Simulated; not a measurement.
A nudged elastic band was laid between two geometries of GaH4N + H4Si (11 atoms, charge 0, multiplicity 1).

Level of theory: RKS PBE0-D4/def2-SVP.

| Quantity | Value |
| --- | --- |
| movable images | 7 |
| climbing image | yes |
| spring | 5.0 eV/Å² |
| optimiser | quadratic models (default) |
| start path | through a guess of the saddle point |
| force threshold | 0.05 eV/Å |
| iteration limit | 60 |
| end points | relaxed |

Initial state:

```xyz
11
Properties=species:S:1:pos:R:3
Ga 0.254 -0.127 0.554
N 0.004 -1.255 1.950
H -0.901 -1.580 2.265
H 0.749 -1.592 2.548
H 1.726 0.267 0.205
H -1.023 0.303 -0.246
Si -0.502 3.314 0.968
H -1.988 3.196 0.965
H -0.089 4.567 1.667
H 0.022 3.311 -0.428
H 0.080 2.146 1.710
```

Final state:

```xyz
11
Properties=species:S:1:pos:R:3
Ga 0.193 0.605 0.194
N -0.135 -0.218 2.171
H -0.838 -0.957 2.138
H 0.726 -0.626 2.535
H 1.729 0.252 0.053
H -0.842 -0.291 -0.600
Si -0.401 2.912 0.616
H -1.818 3.060 1.102
H 0.448 3.534 1.691
H -0.275 3.801 -0.586
H -0.454 0.478 2.846
```

Task: What changes between the two ends?

Result: Bonds broken: Si7–H11. Bonds formed: Ga1–Si7, N2–H11. GaH4N + H4Si becomes GaH8NSi.

Task: Give the energies along the band, and the barrier.

Result: It converged. The highest image is number 4 of 0 to 8, 26.3 kcal/mol above the first end and 44.6 kcal/mol above the last; the last end lies 18.4 kcal/mol below the first. A structure lower than the last end lies on the path between it and the top, so the climb from that side starts below the end, which may itself be a saddle point or a shallow side well. Neighbouring images differ by up to 1.6 eV, so the band resolves the path poorly. A vibrational analysis at the climbing image gives one clearly imaginary mode, 1346i cm⁻¹: a first-order saddle point. The orbitals stay closed-shell, which can raise the energy where a bond breaks towards radicals; this wasn't checked here.

```csv
image,path coordinate (Å),energy (kcal/mol),Si7–H11 (Å),Ga1–Si7 (Å),N2–H11 (Å)
0,0.00,0.0,1.50,3.55,3.41
1,0.76,0.2,1.50,3.55,3.10
2,1.51,1.0,1.50,3.46,2.79
3,2.27,5.4,1.51,3.18,2.30
4,3.03,26.3,1.80,2.76,1.47
5,3.97,-11.1,2.60,2.46,1.02
6,4.91,-18.5,3.22,2.42,1.02
7,5.85,-18.7,3.40,2.42,1.02
8,6.79,-18.4,3.30,2.42,1.02
```

Task: What is the geometry of the highest image?

Result: 
```xyz
11
Properties=species:S:1:pos:R:3
Ga 0.297 0.244 0.233
N -0.146 -0.332 2.047
H -0.963 -0.915 2.213
H 0.599 -0.582 2.694
H 1.823 0.480 0.001
H -0.824 -0.057 -0.812
Si -0.470 2.752 1.084
H -1.900 3.154 1.273
H 0.391 3.610 1.960
H -0.112 3.096 -0.337
H -0.363 1.100 1.803
```

The band took 28 iterations and roughly 18 core-minutes.

The run took 9.1 min on 2 threads of Arm Neoverse V1, with other jobs on the host, peak memory 0.24 GiB.
